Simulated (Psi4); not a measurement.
The aim was a calculation of C3H9S (SMILES C[S+](C)C), charge +1, singlet, at a GFN2-xTB geometry with HF/3-21G (Psi4 1.11).

Input for Psi4:
```
memory 2 GB

molecule mol {
1 1
C    -0.326997    1.592663   -0.024168
S    -0.127080   -0.117060    0.533021
C     1.566987   -0.433964   -0.017695
C    -1.048420   -0.982234   -0.761654
H    -0.051125    1.694831   -1.069296
H     0.300896    2.229444    0.593224
H    -1.365093    1.880201    0.119329
H     1.690898   -0.169192   -1.063342
H     1.783242   -1.488623    0.130090
H     2.242782    0.151561    0.599861
H    -0.714666   -0.673473   -1.747611
H    -0.898313   -2.050760   -0.632686
H    -2.104762   -0.759819   -0.636809
}

set {
  basis 3-21g
  reference rhf
  docc [22, 1]
}

energy('scf')
print_variables()
```

Output, abridged:

```
   => Loading Basis Set <=

    Name: 3-21G
    Role: ORBITAL
    Keyword: BASIS

Traceback (most recent call last):
  File "psi4", line 375, in <module>
  File "<string>", line 35, in <module>
  File "site-packages/psi4/driver/driver.py", line 533, in energy
  File "site-packages/psi4/driver/procrouting/proc.py", line 2760, in run_scf
  File "site-packages/psi4/driver/procrouting/proc.py", line 1939, in scf_helper
  File "site-packages/psi4/driver/procrouting/proc.py", line 1438, in scf_wavefunction_factory

RuntimeError:
Fatal Error: Input DOCC array has the wrong dimensions
The most recent 5 function calls were:

psi::PsiException::PsiException(std::__cxx11::basic_string<char, std::char_traits<char>, std::allocator<char> >, char const*, int)

Printing out the relevant lines from the Psithon --> Python processed input file:
    ""","mol")
    core.IO.set_default_namespace("mol")
    core.set_global_option("BASIS", "3-21g")
    core.set_global_option("REFERENCE", "rhf")
    core.set_global_option("DOCC", [22, 1])
--> energy('scf')
    print_variables()

!----------------------------------------------------------------------------------!
!                                                                                  !
! Fatal Error: Input DOCC array has the wrong dimensions                           !
! The most recent 5 function calls were:                                           !
! psi::PsiException::PsiException(std::__cxx11::basic_string<char,                 !
!     std::char_traits<char>, std::allocator<char> >, char const*, int)            !
!                                                                                  !
!----------------------------------------------------------------------------------!
```

Q: Find the mistake and give the fix.

A: docc doesn't fit the electrons and irreps. The program stops before any SCF cycle: `Fatal Error: Input DOCC array has the wrong dimensions`. Mend: drop docc.
```diff
   reference rhf
-  docc [22, 1]
 }
```
The mended run converges to -513.48133 Eh.
